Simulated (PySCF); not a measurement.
CH₃BrMgS. Atoms are numbered in the order given.

```xyz
7

Mg     0.2619     0.2447     0.0000
Br    -0.0917    -2.0789     0.0000
S      0.6492     2.5096     0.0000
C     -1.0338     3.2366     0.0000
H     -1.6055     2.9631     0.8978
H     -0.9053     4.3276     0.0000
H     -1.6055     2.9631    -0.8978
```
Charge 0, spin multiplicity 1.

Geometry optimised at PBE0-D3(BJ)/def2-SVP. The structure was generated by enumeration; whether it is a known compound was not checked. One conformer was computed; it need not be the lowest.

All values below come from CAM-B3LYP/def2-TZVP (PySCF).

Atomic charges (e):

| atom | Löwdin | IAO | meta-Löwdin |
|---|---|---|---|
| Mg1 | ___ | 1.48 | 1.37 |
| Br2 | 0.02 | -0.78 | -0.73 |
| S3 | ___ | -0.67 | -0.63 |
| C4 | -0.52 | -0.49 | -0.38 |
| H5 | ___ | 0.15 | 0.12 |
| H6 | ___ | 0.16 | 0.13 |
| H7 | ___ | 0.15 | 0.12 |

Complete the blanks. (Estimate from the structure and the level; the computed values follow.)


- Mg1, Löwdin: -0.01
- S3, Löwdin: 0.18
- H5, Löwdin: 0.11
- H6, Löwdin: 0.11
- H7, Löwdin: 0.11
